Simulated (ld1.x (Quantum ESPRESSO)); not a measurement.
**Which change was made? (Pu, TM semilocal)**

Pu (Z = 94), norm-conserving Troullier–Martins (semilocal form), made with ld1.x (Quantum ESPRESSO) 7.5 (Wu–Cohen, scalar-relativistic). Core [Xe] 4f14 5d10, reference 5f6 6s2 6p6 6d0 7s1.75 7p0 (charge +0.25). Waves: 6p (bound): rc 2.55 bohr; 6d (bound, empty): rc 3.85 bohr; 5f (bound): rc 1.35 bohr; 6s (bound): rc 1.85 bohr. Local part: the s channel. Core correction: none.

Occupied shells without a wave of their own: 7s. They enter only through the test configuration that unscreens the potential.

Cutoffs, loose and tight: the cutoffs (Ry, on a coarse ladder) from which the occupation-weighted sum of valence levels, in a spherical-Bessel basis at the reference potential, stays within 10 and 1 mRy of its value at 400 Ry. They do not see the model core or the augmentation charge, which bear on the density cutoff. Test errors are all-electron minus pseudo excitation energies from the reference, over the configurations 5f6 6s2 6p6 6d0 7s2 7p0; 5f6 6s2 6p6 6d0 7s1 7p0; 5f6 6s2 6p6 6d0 7s0 7p0; 5f6 6s2 6p6 6d0.5 7s1.5 7p0; 5f5 6s2 6p6 6d1 7s2 7p0; 5f5 6s2 6p6 6d0 7s2 7p0; 5f7 6s2 6p6 6d0 7s0 7p0; variants that change the core or the reference have their own tests. The largest error is taken over the tests solved by every variant that gives reliable tests at all, those not shown here included: 5f5 6s2 6p6 6d0 7s2 7p0; 5f5 6s2 6p6 6d1 7s2 7p0; 5f6 6s2 6p6 6d0 7s0 7p0; 5f6 6s2 6p6 6d0 7s1 7p0; 5f7 6s2 6p6 6d0 7s0 7p0.

The base gives: outcome: generated, misses its reference levels by 0.27 eV; cutoff, loose: 120 Ry; cutoff, tight: 140 Ry; bound ghosts: none; largest test error (meV): -787.

Task: After one change the result is: outcome: generated; cutoff, loose: 120 Ry; cutoff, tight: 160 Ry; bound ghosts: none; largest test error (meV): -214. Which change was it?
A. wave 5f (bound): rc 1.35 bohr becomes 5f (bound): rc 2.08 bohr
B. type PAW, which also changes the form from semilocal to separable; waves now 6s (bound): rcut 1.80, rcutus 1.85 bohr; 7s (bound): rcut 1.80, rcutus 1.85 bohr; 6p (bound): rcut 2.30, rcutus 2.55 bohr; 7p (bound): rcut 2.30, rcutus 2.55 bohr; 6d (bound): rcut 3.35, rcutus 3.85 bohr; 6d channel at 1.75 Ry: rcut 3.35, rcutus 3.85 bohr; 5f (bound): rcut 1.15, rcutus 1.35 bohr; 5f channel at 0.65 Ry: rcut 1.15, rcutus 1.35 bohr; local potential all-electron potential smoothed inside 2.80 bohr (lloc = -1); core correction a·sin(br)/r model core, default radius (ld1.x builds one for every PAW set, though the input has nlcc=.false.); augmentation GAUSS, radius 1.10 bohr
C. wave 6s (bound): rc 1.85 bohr becomes 6s (bound): rc 1.32 bohr

Result: C. The others give: type PAW, which also changes the form from semilocal to separable; waves now 6s (bound): rcut 1.80, rcutus 1.85 bohr; 7s (bound): rcut 1.80, rcutus 1.85 bohr; 6p (bound): rcut 2.30, rcutus 2.55 bohr; 7p (bound): rcut 2.30, rcutus 2.55 bohr; 6d (bound): rcut 3.35, rcutus 3.85 bohr; 6d channel at 1.75 Ry: rcut 3.35, rcutus 3.85 bohr; 5f (bound): rcut 1.15, rcutus 1.35 bohr; 5f channel at 0.65 Ry: rcut 1.15, rcutus 1.35 bohr; local potential all-electron potential smoothed inside 2.80 bohr (lloc = -1); core correction a·sin(br)/r model core, default radius (ld1.x builds one for every PAW set, though the input has nlcc=.false.); augmentation GAUSS, radius 1.10 bohr → outcome: failed: new_paw_hamiltonian: negative rho | wave 5f (bound): rc 1.35 bohr becomes 5f (bound): rc 2.08 bohr → outcome: generated, misses its reference levels by 0.27 eV; cutoff, loose: 80 Ry; cutoff, tight: 100 Ry; bound ghosts: none; largest test error (meV): -785. In the semilocal form every listed channel keeps its own potential, so the choice of the local channel does not act on these tests. It acts once the file is put into the separable form.

Run times: 4 timed runs behind this (1 unconverged or failed) lasted 1 to 4.6 s of wall time each, on one thread (processor not recorded).
